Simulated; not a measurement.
Reaction (ligand exchange at the Si–C bond): `NC[SiH](O)Br` + CH₃OH → `CO[SiH](O)Br` + CH₃NH₂

Program: an electronic-structure code. Geometries: PBE0-D4/def2-TZVP. ΔE: electronic, gas phase. CBS: MP2 limit from def2 TZ/QZ plus the TZ coupled-cluster correction, frozen cores. This one scheme is used for every species. DFT in def2-TZVPP. B3LYP here is the variant with VWN-RPA as its local correlation; programs differ in this. For Br outer-core shells are correlated without core-valence functions, which leaves a few kJ/mol of doubt a bond. Scalar relativity is left out up to krypton. One conformer a species, not always the lowest.

```json
{"level": "PBE0-D4", "ΔE (kcal/mol)": "-26.1", "difference from CCSD(T)/CBS": "2.3"}
{"level": "B3LYP-D4", "ΔE (kcal/mol)": "-28.4", "difference from CCSD(T)/CBS": "0.0"}
{"level": "ωB97X-V", "ΔE (kcal/mol)": "-28.0", "difference from CCSD(T)/CBS": "0.4"}
{"level": "ωB97M-V", "ΔE (kcal/mol)": "-27.9", "difference from CCSD(T)/CBS": "0.5"}
{"level": "PBE", "ΔE (kcal/mol)": "-25.2", "difference from CCSD(T)/CBS": "3.2"}
{"level": "MP2/def2-TZVPP", "ΔE (kcal/mol)": "-28.9", "difference from CCSD(T)/CBS": "-0.5"}
{"level": "SCS-MP2/def2-TZVPP", "ΔE (kcal/mol)": "-29.6", "difference from CCSD(T)/CBS": "-1.2"}
{"level": "CCSD/def2-TZVPP", "ΔE (kcal/mol)": "-29.0", "difference from CCSD(T)/CBS": "-0.6"}
{"level": "HF/def2-QZVPP", "ΔE (kcal/mol)": "-33.4", "difference from CCSD(T)/CBS": "-5.0"}
{"level": "MP2/CBS(def2)", "ΔE (kcal/mol)": "-28.8", "difference from CCSD(T)/CBS": "-0.4"}
{"level": "CCSD(T)/CBS", "ΔE (kcal/mol)": "-28.4", "difference from CCSD(T)/CBS": "0"}
```

Largest T1 diagnostic among the species: 0.010.

From PBE to PBE0 (25 % exact exchange), in def2-TZVPP and without D4, ΔE moves by −1.3 kcal/mol. In def2-TZVPP, CCSD(T) changes the Hartree–Fock value by +4.5 kcal/mol (the triples alone add +0.6 kcal/mol) and MP2 changes it by +4.1 kcal/mol.

CCSD(T)/CBS has its own doubt, a few kJ/mol and more with outer-core shells, so smaller differences from it don't rank the levels.

Wall times of runs on species here (6 to 11 atoms): PBE0-D4/def2-TZVPP single point (4 runs), 1.1 to 6.5 s each on 2 threads; B3LYP-D4/def2-TZVPP single point (4 runs), 1.5 to 10 s each on 2 threads; CCSD(T)/def2-TZVPP single point (4 runs), 3.6 to 13 s each on 2 threads, plus one NVIDIA H100 GPU for 2 of the runs; wB97X-V/def2-TZVPP single point (4 runs), 3.4 to 14 s each on 2 threads; wB97M-V/def2-TZVPP single point (4 runs), 4.1 to 20 s each on 2 threads; CCSD(T)/def2-QZVPP single point, 87 s on 2 threads. The processor was AMD EPYC 7R13 (where recorded). Some hosts and some GPUs were shared, and the program was a development build.
